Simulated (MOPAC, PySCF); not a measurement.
C$_{4}$H$_{6}$BN, SMILES `Bc1ccc[nH]1`, neutral singlet in the gas phase. 

Cartesian coordinates (Å):
```xyz
12

B      2.1062     0.0946     0.1579
C      0.6094     0.0798     0.0690
C     -0.3468     1.0374     0.4364
C     -1.6242     0.5418     0.1480
C     -1.4502    -0.7242    -0.3982
N     -0.1287    -0.9865    -0.4402
H      2.6657     1.0453     0.6065
H      2.7416    -0.8455    -0.2201
H     -0.1082     1.9949     0.8701
H     -2.5707     1.0296     0.3099
H     -2.1806    -1.4340    -0.7504
H      0.2867    -1.8332    -0.7889
```
Charge 0, multiplicity 1.

All levels are single points at this geometry (B3LYP-D3(BJ)/def2-TZVP); Pople sets use spherical d functions. Orbital energies aren't observables, and empty levels follow the basis.

```json
[
 {"level": "B3LYP-D3(BJ)/def2-TZVP in PySCF", "HOMO (eV)": "-6.58", "LUMO (eV)": "-1.68", "gap (eV)": "4.90", "dipole (D)": "2.54", "vertical IE, Delta-SCF (eV)": "8.74"},
 {"level": "PBE-D3(BJ)/def2-TZVP in PySCF", "HOMO (eV)": "-5.90", "LUMO (eV)": "-2.36", "gap (eV)": "3.54", "dipole (D)": "2.67", "vertical IE, Delta-SCF (eV)": "8.82"},
 {"level": "M06-2X/6-31G* in PySCF", "HOMO (eV)": "-7.52", "LUMO (eV)": "-0.24", "gap (eV)": "7.28", "dipole (D)": "2.39", "vertical IE, Delta-SCF (eV)": "–"},
 {"level": "HF/STO-3G in PySCF", "HOMO (eV)": "-6.69", "LUMO (eV)": "5.58", "gap (eV)": "12.28", "dipole (D)": "2.04", "vertical IE, Delta-SCF (eV)": "–"},
 {"level": "PM3 in MOPAC", "HOMO (eV)": "-9.58", "LUMO (eV)": "-0.31", "gap (eV)": "9.28", "dipole (D)": "2.76", "vertical IE, Delta-SCF (eV)": "–"},
 {"level": "PM7 in MOPAC", "HOMO (eV)": "-9.24", "LUMO (eV)": "-0.86", "gap (eV)": "8.38", "dipole (D)": "2.17", "vertical IE, Delta-SCF (eV)": "–"}
]
```
